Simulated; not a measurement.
Reactions of `C=C(S)[SiH2]Cl`.

Isolated molecules relaxed with PBE0-D4/def2-TZVP; ΔE leaves out vibrations. CCSD(T)/CBS adds triple-zeta CCSD(T) − MP2 to the extrapolated MP2 energy (def2 sets, frozen cores). This one scheme is used for every species. For Ge outer-core shells are correlated without core-valence functions, which leaves a few kJ/mol of doubt a bond. Scalar relativity is left out up to krypton. One conformer a species, not always the lowest.

Order these by ΔE at CCSD(T)/CBS, lowest first. (Best estimate.)
A. `C=C(S)[SiH2]Cl` + CH₃OH → `C=C(S)OC` + `[SiH3]Cl`
B. `C=C(S)[SiH2]Cl` + `C=CN[SiH3]` → `C=CN([SiH3])[SiH2]Cl` + `C=CS`
C. `C=C(S)[SiH2]Cl` + `CC(C)[O][AlH2]` → `CC(C)O[SiH2]Cl` + `C=[C]([AlH2])S`
D. `C=C(S)[SiH2]Cl` + `O[SiH](Cl)[O][GeH3]` → `O[SiH](Cl)O[SiH2]Cl` + `C=[C](S)[GeH3]`
E. `C=C(S)[SiH2]Cl` + `CO[SiH2]S[SiH3]` → `CO[SiH2]S[SiH2]Cl` + `C=C([SiH3])S`

D (-69.2 kJ/mol), B (-49.4 kJ/mol), E (+2.3 kJ/mol), C (+16.7 kJ/mol), A (+51.6 kJ/mol).

Largest T1 diagnostic: 0.012, for `C=[C]([AlH2])S`.

Wall times of runs on species here: PBE0-D4/def2-TZVP vibrational analysis (8 runs), 13 s to 4.1 min each. They ran on 2 to 4 threads of various AMD EPYC, Arm Neoverse and Intel Xeon processors (where recorded), plus one NVIDIA H100 GPU for one of the runs. Some shared hosts and GPUs; development build.
